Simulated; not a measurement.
# Relative stability

Two relaxed structures of CH4BNS, closed shell (PBE0-D4/def2-TZVP; forces vanish, vibrations not checked).

A:

```json
{"atom": "B1", "x (Å)": "-1.3435", "y (Å)": "0.5327", "z (Å)": "1.4523"}
{"atom": "N2", "x (Å)": "-0.1481", "y (Å)": "0.4319", "z (Å)": "1.1659"}
{"atom": "C3", "x (Å)": "1.5258", "y (Å)": "-0.7844", "z (Å)": "-1.5007"}
{"atom": "S4", "x (Å)": "2.7215", "y (Å)": "-0.2954", "z (Å)": "-0.5550"}
{"atom": "H5", "x (Å)": "0.4818", "y (Å)": "-0.6778", "z (Å)": "-1.2042"}
{"atom": "H6", "x (Å)": "-2.4815", "y (Å)": "0.6247", "z (Å)": "1.7169"}
{"atom": "H7", "x (Å)": "0.8275", "y (Å)": "0.3607", "z (Å)": "0.9538"}
{"atom": "H8", "x (Å)": "1.7117", "y (Å)": "-1.2404", "z (Å)": "-2.4727"}
```

B:

| atom | x (Å) | y (Å) | z (Å) |
| --- | --- | --- | --- |
| B1 | -1.2243 | 0.3169 | 0.3203 |
| N2 | 0.1783 | 0.1790 | 0.3852 |
| C3 | 0.9617 | -0.4123 | -0.5656 |
| S4 | 2.5692 | -0.5713 | -0.4909 |
| H5 | -1.7887 | -0.1125 | -0.6387 |
| H6 | -1.7832 | 0.8551 | 1.2242 |
| H7 | 0.7067 | 0.5259 | 1.1769 |
| H8 | 0.3804 | -0.7809 | -1.4114 |

Basis: def2-TZVPP; cores frozen in the correlated methods. B3LYP uses VWN-RPA correlation.

Task: Which structure is lower at CCSD(T), and by how much? (An estimate is asked for; the value comes from the calculation.)

Result: By the calculation: B, by 127.3 kJ/mol (electronic energy, against the other). By their contacts, A is a complex of BNH₂ ([BH][NH]) + CH₂S ([CH2][S]) and B is CH₄BNS ([BH2][NH][CH][S]).

All methods give the same order:

```tsv
method	E(B) − E(A) (kJ/mol)
PBE-D4	-147.4
r2SCAN-D4	-153.5
PBE0-D4	-158.4
B3LYP-D4	-137.5
wB97M-V	-136.2
HF	-147.1
MP2	-129.6
CCSD	-129.8
CCSD(T)	-127.3
```

No T1 diagnostic of these runs exceeds 0.019. The restricted Hartree–Fock reference is unstable towards an unrestricted one at one or more of these structures.

Labels in which every atom is bracketed show which atoms are joined, not bond orders.

For scale, one of the runs: CCSD(T)/def2-TZVPP, 191 basis functions, launched by `dft run in.yaml --threads 2 --pin off --events-out ev --progress --plain --max-ram 4352MiB`. The run took 54 s on 2 CPU threads of an Arm Neoverse V1 (shared host), with 2.1 GiB of host memory at its peak.
